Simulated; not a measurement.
Reactions of `NC(S)[SiH2]Cl`.

Isolated molecules relaxed with PBE0-D4/def2-TZVP; ΔE leaves out vibrations. CBS: MP2 limit from def2 TZ/QZ plus the TZ coupled-cluster correction, frozen cores. This one scheme is used for every species. Functionals use def2-TZVPP. Elements past krypton have def2 core potentials. For I outer-core shells are correlated without core-valence functions, which leaves a few kJ/mol of doubt a bond. Each species was taken in one conformer, which may not be the lowest.

```json
{"reaction": "`NC(S)[SiH2]Cl` + `CCC` → `CC(C)[SiH2]Cl` + `NCS`", "CCSD(T)/CBS(def2) (kJ/mol)": "1"}
{"reaction": "`NC(S)[SiH2]Cl` + `C[SiH2]Cl` → `Cl[SiH2]C[SiH2]Cl` + `NCS`", "CCSD(T)/CBS(def2) (kJ/mol)": "?"}
{"reaction": "`NC(S)[SiH2]Cl` + `NC[SiH3]` → `NC([SiH3])[SiH2]Cl` + `NCS`", "CCSD(T)/CBS(def2) (kJ/mol)": "-4"}
{"reaction": "`NC(S)[SiH2]Cl` + `C[SiH2]N` → `NC([SiH3])S` + `C[SiH](N)Cl`", "CCSD(T)/CBS(def2) (kJ/mol)": "-25"}
{"reaction": "`NC(S)[SiH2]Cl` + `BC` → `BC[SiH2]Cl` + `NCS`", "CCSD(T)/CBS(def2) (kJ/mol)": "-20"}
{"reaction": "`NC(S)[SiH2]Cl` + CH₃SH → `NC(S)CS` + `[SiH3]Cl`", "CCSD(T)/CBS(def2) (kJ/mol)": "?"}
{"reaction": "`NC(S)[SiH2]Cl` + HI → `Cl[SiH2]I` + `NCS`", "CCSD(T)/CBS(def2) (kJ/mol)": "?"}
{"reaction": "`NC(S)[SiH2]Cl` + H–F → `NC(F)S` + `[SiH3]Cl`", "CCSD(T)/CBS(def2) (kJ/mol)": "55"}
{"reaction": "`NC(S)[SiH2]Cl` + `SS` → `SS[SiH2]Cl` + `NCS`", "CCSD(T)/CBS(def2) (kJ/mol)": "-65"}
```

(1) Fill in the missing values. (An estimate is asked.)

Largest T1 diagnostic: 0.011, for `NC(F)S`.

Answers

(1) Computed: `NC(S)[SiH2]Cl` + `C[SiH2]Cl` → `Cl[SiH2]C[SiH2]Cl` + `NCS`: -9.9 kJ/mol; `NC(S)[SiH2]Cl` + CH₃SH → `NC(S)CS` + `[SiH3]Cl`: +21.8 kJ/mol; `NC(S)[SiH2]Cl` + HI → `Cl[SiH2]I` + `NCS`: -86.5 kJ/mol.

Wall-clock times of runs on species here (2 to 14 atoms): PBE0-D4/def2-TZVPP single point (22 runs), 0.15 to 13 s each on 2 to 4 threads; PBE0-D4/def2-TZVP vibrational analysis (20 runs), 1.2 s to 3.7 min each on 2 to 4 threads, plus one NVIDIA H100 GPU for 2 of the runs. They ran on various AMD EPYC, Arm Neoverse and Intel Xeon processors (where recorded). Some hosts and some GPUs were shared, and the program was a development build.
